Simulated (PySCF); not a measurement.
C₅H₁₆N₃Si, doublet (typed; the unrestricted solution is spin-contaminated), geometry from GFN2-xTB, with bond 20-8 at 2.0 times its length. Base run: DF-B3LYP/6-31G (PySCF).

Input for PySCF:
```python
from pyscf import gto, scf, dft

mol = gto.M(
    atom='''
C    -0.586035    2.841992   -0.308605
N    -0.773254    1.458849   -0.497583
Si   -0.316094    0.189777    0.488540
N    -0.996141   -1.213024   -0.256313
C    -2.276011   -1.136130   -0.892645
C    -0.691060   -2.515099    0.256364
N     1.427872   -0.041602    0.388682
C     2.034869   -0.608468   -0.777830
C     2.264301    0.892180    1.069590
H    -1.032806    3.221333    0.618657
H    -1.008049    3.379771   -1.162780
H     0.485536    3.084917   -0.265052
H    -0.503778    0.170481    1.953462
H    -3.095168   -1.310539   -0.182448
H    -2.348615   -1.886994   -1.685153
H    -2.387612   -0.142485   -1.315356
H    -1.433166   -2.844310    0.996423
H     0.287437   -2.502149    0.727776
H    -0.684989   -3.249502   -0.556656
H     3.685888   -1.928787   -0.198708
H     1.290589   -1.182515   -1.320896
H     2.440302    0.166107   -1.439588
H     1.775381    1.220260    1.983061
H     2.469480    1.778319    0.451423
H     3.224674    0.432659    1.321087
''',
    basis='6-31g',
    charge=0,
    spin=1,
    verbose=4,
)

mf = dft.UKS(mol)
mf.xc = 'b3lyp'
mf = mf.density_fit(auxbasis='def2-universal-jkfit')
mf.kernel()
mf.analyze()
```

Each row names what was changed in the base input (with any setting that the change needs).

```
change                                                                            ΔE vs base (mEh)  SCF cycles  <S^2>                outcome
--------------------------------------------------------------------------------  ----------------  ----------  -----  ---------------------
base                                                                                         0.000          20  0.991              converged
diis = off; damp = 0.3 (with mf.diis_start_cycle = 200; with mf.max_cycle = 150)                 -           -      -  cut at the time limit
diis_space = 4                                                                               0.000          35  0.991              converged
conv_tol = 1e-11                                                                             0.000          24  0.991              converged
conv_tol = 1e-7                                                                              0.000          16  0.991              converged
level_shift = 0.5 (with mf.max_cycle = 100)                                                      -           -      -  cut at the time limit
conv_tol_grad = 1e-7                                                                         0.000          30  0.991              converged
```

Open shells are given as the SCF converged; they aren't shown to be the lowest states, and a large step between rows can be another state.
